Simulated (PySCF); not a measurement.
Isomers of C4H15NOSi3, mass 177.046 u with the commonest isotopes. Computed with PBE0/pcSseg-1 in PySCF (dipole) on a GFN2-xTB geometry, gas phase. One conformer each, none proved a minimum here; rigid rotors.

Task: Order these by rotational constant B, smallest first.
A. `[CH3:1]/[C:2](=[CH:3]/[N:4]([SiH3:5])[SiH3:6])[CH2:7][O:8][SiH3:9]` with C1–C2–C7–O8 -71°, C2–C7–O8–Si9 -166°
B. `[CH2:1]=[CH:2][CH2:3][Si@@:4]([NH2:5])([CH2:6][SiH3:7])[O:8][SiH3:9]` with C1–C2–C3–Si4 102°, C2–C3–Si4–N5 60°, C3–Si4–N5–H 64° and -75°, C3–Si4–C6–Si7 63°, C3–Si4–O8–Si9 -32°
C. `[SiH3:1][CH2:2][Si@:3]1([NH:4][SiH3:5])[CH2:6][CH2:7][CH2:8][O:9]1` with Si1–C2–Si3–N4 176°, C2–Si3–N4–Si5 -30°, C2–Si3–C6–C7 -96°, Si3–C6–C7–C8 -35°, C6–C7–C8–O9 39°, C7–C8–O9–Si3 -22°
D. `[CH3:1][CH2:2][O:3][SiH2:4][N:5]([SiH3:6])[SiH:7]1[CH2:8][CH2:9]1` with C1–C2–O3–Si4 59°, C2–O3–Si4–N5 172°, O3–Si4–N5–Si6 -7°, Si4–N5–Si7–C8 119°
E. `[CH3:1][O:2][SiH2:3][N:4]([SiH3:5])[SiH2:6][CH:7]1[CH2:8][CH2:9]1` with C1–O2–Si3–N4 180°, O2–Si3–N4–Si5 176°, Si3–N4–Si6–C7 -173°, N4–Si6–C7–C8 -101°

Result: D (520.8 MHz), A (549.6 MHz), E (598.0 MHz), B (705.2 MHz), C (734.0 MHz).

Task: Order these by dipole moment, smallest first.
A. `[CH3:1][O:2][SiH2:3][N:4]([SiH3:5])[SiH2:6][CH:7]1[CH2:8][CH2:9]1` with C1–O2–Si3–N4 180°, O2–Si3–N4–Si5 176°, Si3–N4–Si6–C7 -173°, N4–Si6–C7–C8 -101°
B. `[CH2:1]=[CH:2][CH2:3][Si@@:4]([NH2:5])([CH2:6][SiH3:7])[O:8][SiH3:9]` with C1–C2–C3–Si4 102°, C2–C3–Si4–N5 60°, C3–Si4–N5–H 64° and -75°, C3–Si4–C6–Si7 63°, C3–Si4–O8–Si9 -32°
C. `[SiH3:1][CH2:2][Si@:3]1([NH:4][SiH3:5])[CH2:6][CH2:7][CH2:8][O:9]1` with Si1–C2–Si3–N4 176°, C2–Si3–N4–Si5 -30°, C2–Si3–C6–C7 -96°, Si3–C6–C7–C8 -35°, C6–C7–C8–O9 39°, C7–C8–O9–Si3 -22°
D. `[CH2:1]=[CH:2][Si@@H:3]([CH2:4][CH3:5])[N:6]([SiH3:7])[SiH2:8][OH:9]` with C1–C2–Si3–C4 -134°, C2–Si3–C4–C5 -62°, C2–Si3–N6–Si7 124°, Si3–N6–Si8–O9 14°, N6–Si8–O9–H 45°
E. `[CH3:1][CH2:2][O:3][SiH2:4][N:5]([SiH3:6])[SiH:7]1[CH2:8][CH2:9]1` with C1–C2–O3–Si4 59°, C2–O3–Si4–N5 172°, O3–Si4–N5–Si6 -7°, Si4–N5–Si7–C8 119°

Result: A (0.90 D), C (1.13 D), D (1.39 D), B (1.60 D), E (1.86 D).

Task: Order these by radius of gyration √(Σ m r²/M), largest first.
A. `[SiH3:1][CH2:2][Si@:3]1([NH:4][SiH3:5])[CH2:6][CH2:7][CH2:8][O:9]1` with Si1–C2–Si3–N4 176°, C2–Si3–N4–Si5 -30°, C2–Si3–C6–C7 -96°, Si3–C6–C7–C8 -35°, C6–C7–C8–O9 39°, C7–C8–O9–Si3 -22°
B. `[CH3:1][O:2][SiH2:3][N:4]([SiH3:5])[SiH2:6][CH:7]1[CH2:8][CH2:9]1` with C1–O2–Si3–N4 180°, O2–Si3–N4–Si5 176°, Si3–N4–Si6–C7 -173°, N4–Si6–C7–C8 -101°
C. `[CH3:1]/[C:2](=[CH:3]/[N:4]([SiH3:5])[SiH3:6])[CH2:7][O:8][SiH3:9]` with C1–C2–C7–O8 -71°, C2–C7–O8–Si9 -166°
D. `[CH2:1]=[CH:2][CH2:3][Si@@:4]([NH2:5])([CH2:6][SiH3:7])[O:8][SiH3:9]` with C1–C2–C3–Si4 102°, C2–C3–Si4–N5 60°, C3–Si4–N5–H 64° and -75°, C3–Si4–C6–Si7 63°, C3–Si4–O8–Si9 -32°
E. `[CH3:1][CH2:2][O:3][SiH2:4][N:5]([SiH3:6])[SiH:7]1[CH2:8][CH2:9]1` with C1–C2–O3–Si4 59°, C2–O3–Si4–N5 172°, O3–Si4–N5–Si6 -7°, Si4–N5–Si7–C8 119°
F. `[CH2:1]=[CH:2][Si@@H:3]([CH2:4][CH3:5])[N:6]([SiH3:7])[SiH2:8][OH:9]` with C1–C2–Si3–C4 -134°, C2–Si3–C4–C5 -62°, C2–Si3–N6–Si7 124°, Si3–N6–Si8–O9 14°, N6–Si8–O9–H 45°

Result: C (2.626 Å), E (2.597 Å), B (2.557 Å), A (2.421 Å), D (2.395 Å), F (2.330 Å).

```tsv
SMILES	point group	Ia (u·Å²)	Ib (u·Å²)	Ic (u·Å²)	κ	μa (D)	μb (D)	μc (D)
CO[SiH2]N([SiH3])[SiH2]C1CC1	C1	339.85	845.11	1129.78	-0.71	0.87	0.25	0.07
[SiH3]C[Si@]1(N[SiH3])CCCO1	C1	432.17	688.50	954.53	-0.36	0.23	0.84	0.73
C=C[Si@@H](CC)N([SiH3])[SiH2]O	C1	473.60	680.92	767.80	-0.59	0.80	0.12	1.13
CCO[SiH2]N([SiH3])[SiH]1CC1	C1	266.95	970.38	1149.91	-0.89	1.73	0.61	0.30
C=CC[Si@@](N)(C[SiH3])O[SiH3]	C1	490.18	716.66	824.36	-0.56	0.46	1.51	0.23
C/C(=C/N([SiH3])[SiH3])CO[SiH3]	C1	344.81	919.53	1178.06	-0.77	0.51	0.09	0.70
```

Timing: 6 timed runs behind this (PBE0/pcSseg-1 NMR shielding; inputs of 24 atoms) took 1.9 to 3.3 min of wall time each (median 2.5 min), on one thread of various Arm Neoverse and Intel Xeon processors. The hosts were shared, so the times are rough.
